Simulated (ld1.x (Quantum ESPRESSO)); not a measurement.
# terbium (Tb) TM: all-electron and pseudo phase curves

ld1.x (Quantum ESPRESSO) 7.5 input, shortened:

```
&input
   title='Tb', zed=65., rel=1, dft='PZ', iswitch=3,
   config='[Xe] 4f9 5d0.5 6s1.5 6p0'
 /
 &inputp
   pseudotype=2, tm=.true., lloc=0,
   nlcc=.true., rcore=1.45
 /
4
5P  2  1   6.00   0.00  2.10  2.10  0.0
5D  3  2   0.50   0.00  2.55  2.55  0.0
4F  4  3   9.00   0.00  1.45  1.45  0.0
6S  1  0   1.50   0.00  3.25  3.25  0.0
 &test
   configts(1)='4f9 5p6 5d0.5 6s1.5 6p0'
 /
```

The phase is arctan(r·u′/u) with u = r·R(r), unwrapped; energies in Ry, scanned from -4 to 5 Ry. A pole is an energy at which the radial function vanishes at the test radius. The pseudo phase is shifted by a multiple of π to meet the all-electron one at the reference energy, and phase errors are pseudo minus all-electron; the curves can meet again beyond the range given. Levels narrower than the energy grid can be missing from the lists of poles.

| channel | radius (bohr) | reference energy (Ry) | poles, all-electron | poles, pseudo | unbroken range about the reference energy with phases within 0.05 rad | phase error 1 Ry above the reference energy (rad) |
| --- | --- | --- | --- | --- | --- | --- |
| s | 3.56 | -0.27 | -3.45, 1.01 | 0.91, 3.79 | -3.4 to 1.5 | -0.016 |
| p | 3.56 | -1.80 | -1.76, 1.94 | -1.76, 2.89 | below -0.5 | +0.023 |
| d | 3.56 | -0.09 | 0.33, 3.70 | 0.35, 4.77 | below 0.9 | +0.045 |
| f | 3.56 | -0.20 | -0.18, 2.41 | -0.18, 3.65 | below 0.3 | +0.249 |

Phases in the s channel:

| E (Ry) | all-electron | pseudo |
| --- | --- | --- |
| -4.00 | 1.415 | -1.724 |
| -3.76 | 1.407 | -1.729 |
| -3.52 | 1.371 | -1.736 |
| -3.28 | -1.732 | -1.743 |
| -3.04 | -1.746 | -1.752 |
| -2.80 | -1.757 | -1.761 |
| -2.56 | -1.769 | -1.773 |
| -2.32 | -1.783 | -1.786 |
| -2.08 | -1.800 | -1.803 |
| -1.84 | -1.821 | -1.825 |
| -1.60 | -1.849 | -1.853 |
| -1.36 | -1.888 | -1.891 |
| -1.12 | -1.945 | -1.949 |
| -0.88 | -2.041 | -2.044 |
| -0.64 | -2.229 | -2.232 |
| -0.40 | -2.704 | -2.705 |
| -0.16 | -3.678 | -3.679 |
| 0.08 | -4.262 | -4.269 |
| 0.32 | -4.488 | -4.497 |
| 0.56 | -4.600 | -4.613 |
| 0.80 | -4.668 | -4.686 |
| 1.04 | -4.718 | -4.742 |
| 1.28 | -4.758 | -4.793 |
| 1.52 | -4.795 | -4.849 |
| 1.76 | -4.832 | -4.925 |
| 2.00 | -4.874 | -5.060 |
| 2.24 | -4.927 | -5.438 |
| 2.48 | -5.002 | -6.774 |
| 2.72 | -5.129 | -7.468 |
| 2.96 | -5.393 | -7.658 |
| 3.20 | -6.071 | -7.745 |
| 3.44 | -6.981 | -7.799 |
| 3.68 | -7.385 | -7.839 |
| 3.92 | -7.554 | -7.873 |
| 4.16 | -7.644 | -7.906 |
| 4.40 | -7.700 | -7.943 |
| 4.64 | -7.739 | -7.990 |
| 4.88 | -7.768 | -8.062 |

The calculation behind this took 3.8 s (wall time) on one thread (processor not recorded).
